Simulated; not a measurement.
The numbers below are computed, except where a source is named.
Fr VI, 82 electrons, occupied as [Hg] 6p2 (the NIST ground configuration). Level of theory: Dirac Kohn-Sham, relativistic LDA (MacDonald-Vosko exchange, VWN5 correlation), spin-unpolarised, spherical densities, finite nucleus; open shells fill j = l - 1/2 first; Fermi nuclear charge, rms radius 5.6951 fm (a radial shooting solver on a logarithmic mesh with Libxc functionals).

Unscreened Slater integrals over Kohn-Sham orbitals (eV). Large and small components are both included. Empty in this configuration: 6p3/2.

integral,value
"F0(6p1/2,6p1/2)",13.327
"F0(6p1/2,6s1/2)",13.949
"G1(6p1/2,6s1/2)",9.6106
"F0(6p1/2,5d5/2)",15.845
"G3(6p1/2,5d5/2)",2.1961
"F0(6p1/2,5d3/2)",15.928
"G1(6p1/2,5d3/2)",2.2835
"F0(6p1/2,6p3/2)",12.700
"G2(6p1/2,6p3/2)",6.7603
"F0(6s1/2,6s1/2)",14.708
"F0(6s1/2,5d5/2)",17.146
"G2(6s1/2,5d5/2)",3.3919
"F0(6s1/2,5d3/2)",17.251
"G2(6s1/2,5d3/2)",3.0925
"F0(6s1/2,6p3/2)",13.201
"G1(6s1/2,6p3/2)",8.1246
"F0(5d5/2,5d5/2)",23.576
"F2(5d5/2,5d5/2)",12.486
"F4(5d5/2,5d5/2)",8.4550
"F0(5d5/2,5d3/2)",23.926
"F2(5d5/2,5d3/2)",12.655
"G2(5d5/2,5d3/2)",12.626
"G4(5d5/2,5d3/2)",8.5530
"F0(5d5/2,6p3/2)",14.695
"F2(5d5/2,6p3/2)",5.0906
"G1(5d5/2,6p3/2)",1.6389
"G3(5d5/2,6p3/2)",1.5520
"F0(5d3/2,5d3/2)",24.296
"F2(5d3/2,5d3/2)",12.858
"F0(5d3/2,6p3/2)",14.764
"F2(5d3/2,6p3/2)",4.9578
"G1(5d3/2,6p3/2)",1.4877
"G3(5d3/2,6p3/2)",1.4431
"F0(6p3/2,6p3/2)",12.186
"F2(6p3/2,6p3/2)",6.7480

The run behind this took 0.17 s (wall time) on one thread (processor not recorded).
